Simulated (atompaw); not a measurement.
**Pseudopotential generation for technetium: PAW (atompaw), PBE, scalar-relativistic.**

atompaw 4.2.0.5 input, output lines left out:

```
Tc 43
GGA-PBE scalarrelativistic loggrid 1500 logderivrange -9 5 351
5 5 4 0 0 0
5 0 0
5 1 0
4 2 5
0 0 0
c
c
c
v
v
c
c
v
v
c
v
2
2.40 2.40 1.70 1.45
n
n
y
-0.4
n
custom rrkj vanderbiltortho sinc
3 0 vpsmatchnc
1.20
2.40
1.45
1.85
2.40
2.40
```

All-electron outer shells of the reference configuration (PBE, scalar-relativistic, ld1.x):

```json
{"shell": "3d", "level (eV)": "-266.07", "outermost node (bohr)": "–", "outermost maximum (bohr)": "0.31"}
{"shell": "4s", "level (eV)": "-89.61", "outermost node (bohr)": "0.50", "outermost maximum (bohr)": "0.95"}
{"shell": "4p", "level (eV)": "-61.59", "outermost node (bohr)": "0.51", "outermost maximum (bohr)": "1.03"}
{"shell": "4d", "level (eV)": "-22.50", "outermost node (bohr)": "0.50", "outermost maximum (bohr)": "1.27"}
{"shell": "5s", "level (eV)": "-18.41", "outermost node (bohr)": "1.27", "outermost maximum (bohr)": "2.53"}
{"shell": "5p", "level (eV)": "-13.10", "outermost node (bohr)": "1.43", "outermost maximum (bohr)": "3.01"}
```

Question: Is a potential produced?

Answer: No. atompaw 4.2.0.5 stopped with "atompaw: The overlap operator has at least one negative eigenvalue!": the overlap operator built from these waves and projectors is not positive definite.

The atompaw run behind this lasted 1.2 s of wall time on one thread (processor not recorded).
